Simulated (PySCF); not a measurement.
Species: Ru(C5H4Me)(dmpd), C₁₃H₁₈Ru (singlet state).
Geometry (PBE0-D3(BJ)/def2-SVP, Å), atoms numbered from 1 in this order:
```xyz
32
C13H18Ru angstrom
Ru    -0.0280    0.0001    0.1189
C     -0.9632    0.6850    1.9452
C     -2.1724    1.5520    2.0634
C     -0.9290   -0.7515    1.9573
C      0.4278   -1.1871    1.9659
C      1.2576   -0.0304    1.9517
C      0.4096    1.1154    1.9350
H     -2.0108    2.5202    1.5690
H     -2.4238    1.7464    3.1199
H     -3.0429    1.0773    1.5894
H     -1.8059   -1.3987    1.9667
H      0.7686   -2.2215    1.9707
H      2.3467   -0.0212    1.9512
H      0.7403    2.1540    1.9313
C     -1.5304   -0.6596   -1.2519
C     -0.3043   -1.3524   -1.5193
C     -0.2280   -2.8523   -1.4231
C      0.9079   -0.6263   -1.7417
C      1.0941    0.7763   -1.5316
C      2.5018    1.3013   -1.4452
C     -0.0264    1.6294   -1.2638
H     -2.3397   -1.2922   -0.8680
H     -0.4942   -3.3112   -2.3903
H      0.7772   -3.2006   -1.1436
H     -0.9443   -3.2269   -0.6774
H      1.8198   -1.2256   -1.8352
H      2.8121    1.7243   -2.4155
H      3.2215    0.5179   -1.1663
H      2.5650    2.1102   -0.7028
H      0.2368    2.6250   -0.8867
H     -1.8895    0.1313   -1.9121
H     -0.8981    1.6434   -1.9197
```

Theory: TDDFT wB97X-D/def2-SVPD, vertical, gas phase, core orbitals frozen in the response, def2 core potentials past Kr (PySCF 2.14.0, density-fitted response routines). Spin–orbit coupling is left out.

Transition dipole moments from the ground state, in atomic units and in the frame of the coordinates above (overall signs are arbitrary), for the states with f of 0.002 or more among the lowest 10:

```csv
state,E (hartree),μx,μy,μz
S3,0.1529,-0.024,0.015,-0.248
S5,0.1756,0.141,0.191,-0.004
S6,0.1804,0.147,0.214,-0.003
S7,0.1836,0.106,-0.066,-0.179
S10,0.2110,-0.018,0.014,-0.205
```

Q: Work out the oscillator strengths.

A: f = (2/3) ΔE |μ|² with ΔE in hartree (27.2114 eV).

```csv
state,|μ|² (au),|μ| (D),f
S3,0.062,0.63,0.006
S5,0.057,0.60,0.007
S6,0.068,0.66,0.008
S7,0.048,0.56,0.006
S10,0.042,0.52,0.006
```

Q: How is the summed strength of these states shared among x, y and z?

A: (2/3) Σ ΔE μα² gives 0.006 for x, 0.010 for y and 0.016 for z, 0.033 in all.

Q: What peak molar absorption coefficient would the strongest computed level give as a lone Gaussian band 0.5 eV wide at half height?

A: ε(max) = 2.175×10⁸ f / FWHM, with the width in cm⁻¹. S6: 2.175×10⁸ × 0.0081 / 4033 ≈ 440 L mol⁻¹ cm⁻¹.

On 2 threads of an AMD EPYC 9R45 (shared host), this took 2.9 min wall, 6.5 min CPU (with the writing of density and orbital grids) and 4.0 GiB of memory at its peak.
